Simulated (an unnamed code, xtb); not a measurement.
Molecule: C3H5NSSi, net charge 0, singlet state. SMILES: s1c([SiH3])ncc1

Atoms: Si1, C2, N3, C4, C5, S6, H7, H8, H9, H10, H11. Bonds: Si1-C2, Si1-H7, Si1-H8, Si1-H9, C2-N3, C2-S6, N3-C4, C4-C5, C4-H10, C5-S6, C5-H11.

Optimised bond lengths (Å) and angles (degrees) at several levels: GFN-FF with xtb; GFN2-xTB with xtb; SVWN5/def2-TZVP with the unnamed code. In all three structures Si1-H9 lies in the ring plane, on the sulfur side. At GFN2-xTB this structure has one small imaginary frequency (36i cm⁻¹), so it is a shallow saddle point rather than a minimum; no frequencies were computed at the other two levels.

```csv
coordinate,GFN-FF,GFN2-xTB,SVWN5/def2-TZVP
Si1-C2,1.859,1.881,1.856
Si1-H7,1.468,1.461,1.493
Si1-H9,1.469,1.464,1.495
C2-N3,1.292,1.287,1.308
C2-S6,1.749,1.761,1.730
N3-C4,1.373,1.349,1.350
C4-C5,1.350,1.360,1.368
C4-H10,1.082,1.075,1.093
C2-Si1-H7,110.2,108.2,110.1
C2-Si1-H9,110.5,106.4,107.3
```
